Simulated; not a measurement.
A set of 12 reactions (ligand exchange), with CCSD(T)/CBS values in kJ/mol:

```csv
reaction,ΔE
`C[Se][Ti]([OH])([F])[F]` + H–F → `[OH][Ti]([F])([F])[F]` + `C[SeH]`,-54.5
`[Cl][Al]([Cl])[SeH]` + H₂S → `[SH][Al]([Cl])[Cl]` + H₂Se,8.8
`Cl[Si](Cl)(Cl)[SeH]` + PH₃ → `P[SeH]` + `Cl[SiH](Cl)Cl`,43.6
`C[SiH2]B(O)O` + `C#CSS` → `C#CSS[SiH2]C` + `OBO`,-99.8
`CC[SiH2]S` + CH₃SH → `CC[SiH2]SC` + H₂S,-1.7
`[SiH3][SeH]` + `CCS` → `CCS[SiH3]` + H₂Se,5.4
`B[SiH2][CH2][InH2]` + `CNCN` → `BN(C)CN` + `[SiH3][CH2][InH2]`,-177.6
`OC[Te][GeH3]` + `C=C(N)O` → `C=C(N)[O][GeH3]` + `OC[TeH]`,42.7
`[Cl][Al]([Cl])[SeH]` + NH₃ → `[NH2][Al]([Cl])[Cl]` + H₂Se,26.7
`CO[SiH2]CS` + `[SiH3]S` → `CO[SiH2]S[SiH3]` + CH₃SH,-73.6
`B[SiH2]C=O` + `C=N` → `B[SiH2]N=C` + `C=O`,-50.2
`[SiH3]B1OCO1` + `[NH2][Al]([OH])[F]` → `[NH2][Al]([F])[O][SiH3]` + `B1OCO1`,-129.8
```

Computed with an electronic-structure code on PBE0-D4/def2-TZVP structures; ΔE is electronic, products minus reactants. CCSD(T)/CBS is the MP2 limit (def2-TZVPP, def2-QZVPP) plus CCSD(T) − MP2 in def2-TZVPP, frozen cores. This one scheme is used for every species. DFT in def2-TZVPP. B3LYP here is the variant with VWN-RPA as its local correlation; programs differ in this. def2 core potentials past Kr. For Ge, In, Se, Te, Ti outer-core shells are correlated without core-valence functions, which leaves a few kJ/mol of doubt a bond. Scalar relativity is left out up to krypton. Each species was taken in one conformer, which may not be the lowest.

(1) Give the mean, mean absolute and largest difference (level minus CCSD(T)/CBS, kJ/mol) for: r2SCAN-D4, PBE0-D4, ωB97X-V, ωB97M-V, PBE, r2SCAN, PBE0, B3LYP, SCS-MP2/def2-TZVPP, CCSD/def2-TZVPP, CCSD(T)/def2-TZVPP, HF/def2-QZVPP, SCS-MP2/def2-QZVPP, CCSD/CBS(def2). (Best estimate.)

The largest T1 diagnostic in the set is 0.023, for `[OH][Ti]([F])([F])[F]` (customary mark 0.02).

CCSD(T)/CBS is a level of theory with its own doubt, and the functionals carry their triple-zeta basis error, so these figures describe this set and don't rank the functionals.

## Answers

(1) The program gave:
| level | mean | mean absolute | largest |
| --- | --- | --- | --- |
| r2SCAN-D4 | -0.9 | 4.1 | -16.1 |
| PBE0-D4 | 2.1 | 4.5 | 13.7 |
| ωB97X-V | -2.8 | 4.8 | -29.1 |
| ωB97M-V | -3.1 | 3.8 | -22.0 |
| PBE | 3.6 | 8.2 | 23.5 |
| r2SCAN | -0.8 | 4.5 | -18.0 |
| PBE0 | 2.0 | 6.1 | -16.1 |
| B3LYP | -3.0 | 7.0 | -25.7 |
| SCS-MP2/def2-TZVPP | -4.7 | 5.1 | -10.2 |
| CCSD/def2-TZVPP | -3.0 | 4.9 | -19.5 |
| CCSD(T)/def2-TZVPP | -1.9 | 3.3 | -9.2 |
| HF/def2-QZVPP | -9.7 | 12.4 | -46.2 |
| SCS-MP2/def2-QZVPP | -4.1 | 4.3 | -11.5 |
| CCSD/CBS(def2) | -1.1 | 2.3 | -10.6 |

Wall-clock times of runs on species here (2 to 15 atoms): PBE0-D4/def2-TZVPP single point (43 runs), 0.15 to 7.5 s each on 2 to 4 threads, plus one NVIDIA H100 GPU for 3 of the runs; B97M-V/def2-TZVPP single point (33 runs), 0.45 to 17 s each on 2 to 4 threads; MP2/def2-QZVPP single point (32 runs), 4.8 to 39 s each on 2 to 4 threads, plus one NVIDIA H100 GPU for 3 of the runs; PBE0-D4/def2-TZVP vibrational analysis (33 runs), 1.2 s to 6.6 min each on 2 to 4 threads. They ran on various AMD EPYC, Arm Neoverse and Intel Xeon processors (where recorded). Some hosts and some GPUs were shared, and the program was a development build.
